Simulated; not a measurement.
Q: Charge is removed step by step from the 4d down level of the curium ion Cm3+, starting from [Kr] 4d(up 5, down 5) 4f14 5s2 5p6 5d10 5f7 6s2 6p6. Level of theory: scalar-relativistic Kohn-Sham, LDA (Slater exchange, Perdew-Wang correlation), spin-polarised, spherical densities, finite nucleus; open shells are filled with parallel spins first (spin-orbit coupling, left out, can overturn this in heavy ions); Fermi nuclear charge, rms radius 5.8153 fm (a radial shooting solver on a logarithmic mesh with Libxc functionals). At the starting occupation the eigenvalue is -885.37 eV. Estimate the energy to remove one whole electron from this level, the eigenvalue at the end, and how far E(n) bends from a straight line.

A: Delta-SCF 902.61 eV; final eigenvalue -923.59 eV; the deviation from the straight line is -4.773 eV at 0.5 electron removed, the largest on the grid computed. Slater's transition state (half an electron removed) gives 904.23 eV. Integrating minus the eigenvalue over the occupation (Janak's theorem) gives 904.31 eV. In this scalar-relativistic scheme the density is built from large components alone, so the theorem holds only approximately. The mean slope of the eigenvalue, de/dn, is 38.2 eV per electron.

Cost: 11 timed runs behind this took 0.34 to 0.35 s of wall time each (median 0.34 s), on one thread (processor not recorded).
